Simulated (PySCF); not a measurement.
A calculated (B97-3, PySCF 2.14, x2c-TZVPPall, scalar relativity by spin-free X2C-1e) atom or ion has these occupied shells.

| shell | electrons | orbital energy (eV) | rms radius, mean of both spins (bohr) |
| --- | --- | --- | --- |
| 1s α | 1 | -95713.6 | 0.0172 |
| 1s β | 1 | -95713.4 | 0.0172 |
| 2s α | 1 | -17412.4 | 0.0695 |
| 2s β | 1 | -17412.4 | 0.0695 |
| 2p α | 3 | -14901.4 | 0.0644 |
| 2p β | 3 | -14901.3 | 0.0644 |
| 3s α | 1 | -4285.9 | 0.177 |
| 3s β | 1 | -4285.8 | 0.177 |
| 3p α | 3 | -3567.0 | 0.181 |
| 3p β | 3 | -3566.9 | 0.181 |
| 3d α | 5 | -2826.8 | 0.165 |
| 3d β | 5 | -2826.7 | 0.165 |
| 4s α | 1 | -1036.4 | 0.386 |
| 4s β | 1 | -1036.2 | 0.386 |
| 4p α | 3 | -798.45 | 0.412 |
| 4p β | 3 | -798.29 | 0.412 |
| 4d α | 5 | -521.65 | 0.436 |
| 4d β | 5 | -521.52 | 0.436 |
| 4f α | 7 | -223.26 | 0.455 |
| 4f β | 7 | -223.14 | 0.455 |
| 5s α | 1 | -214.22 | 0.837 |
| 5s β | 1 | -213.75 | 0.837 |
| 5p α | 3 | -144.43 | 0.947 |
| 5p β | 3 | -144.05 | 0.947 |
| 5d α | 5 | -63.358 | 1.19 |
| 5d β | 5 | -62.674 | 1.19 |
| 6s α | 1 | -41.372 | 2.00 |
| 6p α | 3 | -26.154 | 2.46 |
| 6p β | 1 | -23.462 | 2.46 |

Problem. Name the element and its charge.

Solution. At²⁺ (astatine, charge +2), in [Xe] 4f14 5d10 6s1 6p4, high-spin 4P determinant (an excited configuration).

Timing: the PySCF run behind this took 5.9 s of wall time on one thread of Arm Neoverse V1. The host was shared with other jobs, which can slow a run. Work shared with other runs, such as the integrals, isn't counted.
